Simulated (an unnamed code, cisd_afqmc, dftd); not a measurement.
System: C₂HCl₂, charge 0, doublet. C2HCl2 (SMILES [CH]=C(Cl)Cl, doublet).
B3LYP-D3(BJ)/def2-TZVP minimum from the unnamed code:
```
C
C 1 1.2957
H 2 1.0733 1 141.82
Cl 1 1.7329 2 123.24 3 180.00
Cl 1 1.7519 2 122.30 3 0.00
```
Charge 0, spin multiplicity 2.

Wanted: enthalpy of formation at 298 K (by atomisation, with harmonic B3LYP-D3(BJ) thermal terms and the atoms' measured values of the G2/97 table; no spin-orbit terms), in kJ/mol. Open shells are spin-unrestricted; no spin-orbit coupling. Cores are frozen in correlated methods. No relativity. The Monte Carlo rows (phaseless AFQMC, CISD trial, step 0.005/hartree) carry one-sigma bars that omit the constraint's bias. Outlying blocks are dropped, and bars are widened where a walk drifts. Over all cases where full CI ran beside it in this data, AFQMC minus full CI had a median of +0.1 mEh and passed +0.4 mEh in a tenth of the cases. CBS(X,Y): correlation extrapolated as X^-3, Hartree-Fock from the larger set. A bracket is a step between two methods taken in the basis named. Double hybrids freeze cores in their MP2 part. For partners of very few electrons the exact lower level stands in for a higher one. The UHF reference of C2HCl2 ([CH]=C(Cl)Cl, doublet) is spin-contaminated (<S^2> up to 0.22 over the pure value in the sets run).

```json
[
 {"level": "PBE-D3(BJ)/def2-TZVPD", "program": "unnamed code + dftd3", "enthalpy of formation at 298 K (kJ/mol)": "141.8"},
 {"level": "r2SCAN/def2-TZVPD", "program": "unnamed code", "enthalpy of formation at 298 K (kJ/mol)": "217.3"},
 {"level": "B3LYP-D3(BJ)/def2-TZVPD", "program": "unnamed code + dftd3", "enthalpy of formation at 298 K (kJ/mol)": "258.3"},
 {"level": "B3LYP-D4/def2-TZVPD", "program": "unnamed code + dftd4", "enthalpy of formation at 298 K (kJ/mol)": "260.5"},
 {"level": "r2SCANh-D4/def2-TZVPD", "program": "unnamed code + dftd4", "enthalpy of formation at 298 K (kJ/mol)": "236.0"},
 {"level": "B2GP-PLYP-D4/def2-TZVPD", "program": "unnamed code + dftd4", "enthalpy of formation at 298 K (kJ/mol)": "284.0"},
 {"level": "MP2/cc-pV(D+d)Z", "program": "unnamed code", "enthalpy of formation at 298 K (kJ/mol)": "390.2"},
 {"level": "CCSD/cc-pV(T+d)Z", "program": "unnamed code", "enthalpy of formation at 298 K (kJ/mol)": "378.1"},
 {"level": "CCSD/CBS(cc-pV(T+d)Z,cc-pV(Q+d)Z)", "program": "unnamed code", "enthalpy of formation at 298 K (kJ/mol)": "320.9"},
 {"level": "CCSD(T)/cc-pV(D+d)Z", "program": "unnamed code", "enthalpy of formation at 298 K (kJ/mol)": "429.3"},
 {"level": "CCSD(T)/cc-pV(T+d)Z", "program": "unnamed code", "enthalpy of formation at 298 K (kJ/mol)": "329.0"},
 {"level": "AFQMC/CISD/cc-pV(T+d)Z", "program": "cisd_afqmc", "enthalpy of formation at 298 K (kJ/mol)": "327.2 ± 1.4"},
 {"level": "CCSD(T)/CBS(cc-pV(T+d)Z,cc-pV(Q+d)Z) + [AFQMC/CISD - CCSD(T)]/cc-pV(T+d)Z", "program": "unnamed code + cisd_afqmc", "enthalpy of formation at 298 K (kJ/mol)": "264.1 ± 1.4"}
]
```
